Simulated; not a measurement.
Computed with an electronic-structure code on PBE0-D4/def2-TZVP structures; ΔE is electronic, products minus reactants. CCSD(T)/CBS adds triple-zeta CCSD(T) − MP2 to the extrapolated MP2 energy (def2 sets, frozen cores). Functionals use def2-TZVPP. B3LYP here is the variant with VWN-RPA as its local correlation; programs differ in this. For Se outer-core shells are correlated without core-valence functions, which leaves a few kJ/mol of doubt a bond. Scalar relativity is left out up to krypton. Each species was taken in one conformer, which may not be the lowest.

`C[SiH](N)[SeH]` → `C[Si]N` + H₂Se  (silylene formation by 1,1-elimination)

```tsv
level	ΔE (kcal/mol)	difference from CCSD(T)/CBS
PBE-D4	53.3	-2.2
PBE0-D4	57.2	1.7
B3LYP-D4	52.9	-2.6
ωB97M-V	53.4	-2.1
PBE0	55.1	-0.4
B3LYP	49.1	-6.4
HF/def2-TZVPP	53.3	-2.2
MP2/def2-TZVPP	58.2	2.7
SCS-MP2/def2-TZVPP	55.4	-0.1
CCSD/def2-TZVPP	53.1	-2.4
CCSD(T)/def2-TZVPP	53.3	-2.2
HF/def2-QZVPP	53.2	-2.3
MP2/def2-QZVPP	59.4	3.9
SCS-MP2/def2-QZVPP	56.6	1.1
HF/CBS(def2)	53.2	-2.3
CCSD/CBS(def2)	55.3	-0.2
CCSD(T)/CBS	55.5	0
```

Largest T1 diagnostic among the species: 0.013.

The D4 term adds +3.8 kcal/mol with B3LYP and +2.1 kcal/mol with PBE0; it sums over pairs of atoms, weighted by their polarisabilities, and B3LYP, whose exchange is more repulsive, gets the larger term. From PBE to PBE0 (25 % exact exchange), in def2-TZVPP and without D4, ΔE moves by +4.2 kcal/mol.

CCSD(T)/CBS has its own doubt, a few kJ/mol and more with outer-core shells, so smaller differences from it don't rank the levels.

Wall-clock times of runs on species here (3 to 11 atoms): PBE-D4/def2-TZVPP single point (3 runs), 0.8 to 2.3 s each on 2 to 4 threads; B97M-V/def2-TZVPP single point (2 runs), 2.3 to 7 s each on 2 threads; MP2/def2-QZVPP single point (2 runs), 13 to 23 s each on 2 to 4 threads; PBE0-D4/def2-TZVP vibrational analysis (2 runs), 4.5 to 64 s each on 2 threads. They ran on AMD EPYC 7R13 or Arm Neoverse V2 (where recorded). Some hosts were shared, so the times are rough. The program was a development build.
